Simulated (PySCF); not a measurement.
**Electric properties by functional and basis**

Species: C2H6B2F2.
SMILES: `CBCB(F)F`

PySCF, dipoles from the SCF density, polarisabilities from static response with core orbitals frozen. The structure is a single PBE0-D3(BJ)/def2-SVP conformer in the gas phase; no vibrational or solvent corrections.

Q: Compare the levels for these properties.

A: 

```tsv
level	μ (D)	α (au)	anisotropy (au)
HF/def2-SVPD	1.951	47.46	8.01
PBE0/6-31+G*	1.862	49.15	11.84
PBE0/aug-cc-pVDZ	1.783	53.41	11.84
PBE0/def2-TZVP	1.780	51.07	11.66
PBE0/def2-TZVPD	1.786	53.39	11.81
```

The anisotropy is √(½[(α1 − α2)² + (α2 − α3)² + (α3 − α1)²]). The dipole runs from 1.78 D (PBE0/def2-TZVP) to 1.95 D (HF/def2-SVPD). No reference polarisability is at hand; against PBE0 in the largest diffuse basis at hand (def2-TZVPD) the other PBE0 rows deviate by 6-31+G* -8%, aug-cc-pVDZ 0%, def2-TZVP -4%. With PBE0 the polarisability is 51.07 au without diffuse functions (def2-TZVP) and 51.98 au with them (mean of 6-31+G*, aug-cc-pVDZ and def2-TZVPD).

Wall-clock times with 12 atoms in the input: TDDFT PBE0/6-31+G*, 22 s; TDDFT PBE0/aug-cc-pVDZ, 31 s; TDDFT HF/def2-SVPD, 32 s; TDDFT PBE0/def2-TZVP, 35 s; TDDFT PBE0/def2-TZVPD, 56 s. They ran on one thread of Arm Neoverse V1. The times give a sense of scale, and aren't a controlled comparison. The hosts were shared with other jobs.
